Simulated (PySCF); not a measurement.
Family: inverted singlet-triplet and singlet-fission chromophores. All species are isolated molecules in the gas phase. Each species was relaxed from one start; no search for lower structures was made at this level. Strings in code marks are SMILES.

The LUMO from two functionals at the same geometries (PBE-D3(BJ)/def2-SVP), both in PySCF: PBE-D3(BJ)/def2-SVP and ωB97X-D3(BJ)/def2-SVP. 

```csv
species,ωB97X-D3(BJ)/def2-SVP (eV)
pentalene `C1=CC2=CC=CC2=C1`,-0.83
azulene `c1ccc2cccc-2cc1`,-0.25
calicene `C1=CC(=C2C=C2)C=C1`,1.08
sesquifulvalene `C1=CC=CC(=C2C=CC=C2)C=C1`,-0.44
```

**Question.** What does PBE-D3(BJ)/def2-SVP give for each?

**Answer.** 
- pentalene `C1=CC2=CC=CC2=C1`: -3.59
- azulene `c1ccc2cccc-2cc1`: -2.79
- calicene `C1=CC(=C2C=C2)C=C1`: -2.37
- sesquifulvalene `C1=CC=CC(=C2C=CC=C2)C=C1`: -3.17
Over these rows, drawn at random from the members with no instability flagged (it was tested for open shells, ions and some series alone), PBE minus ωB97X-D3(BJ): mean -2.87 eV, from -3.45 eV to -2.54 eV.
